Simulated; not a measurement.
Molecule: disulfane, H2S2, charge 0, multiplicity 1. SMILES: SS

Atoms: S1, S2, H3, H4. Bonds: S1-S2, S1-H3, S2-H4.

Optimised bond lengths (Å) and angles (degrees) at several levels: SVWN5/def2-TZVP with the program; PBE/def2-TZVP with the program; r2SCAN/def2-TZVP with the program; wB97X-V/def2-TZVP with the program; MP2/def2-TZVP with the program.

```csv
coordinate,SVWN5/def2-TZVP,PBE/def2-TZVP,r2SCAN/def2-TZVP,wB97X-V/def2-TZVP,MP2/def2-TZVP
S1-S2,2.041,2.065,2.054,___,2.055
S1-H3,1.362,1.360,1.349,___,1.340
S2-S1-H3,98.8,98.7,98.7,___,98.3
```

Question: What belongs in the gaps?

Answer: 
- S1-S2, wB97X-V/def2-TZVP: 2.046
- S1-H3, wB97X-V/def2-TZVP: 1.343
- S2-S1-H3, wB97X-V/def2-TZVP: 98.5
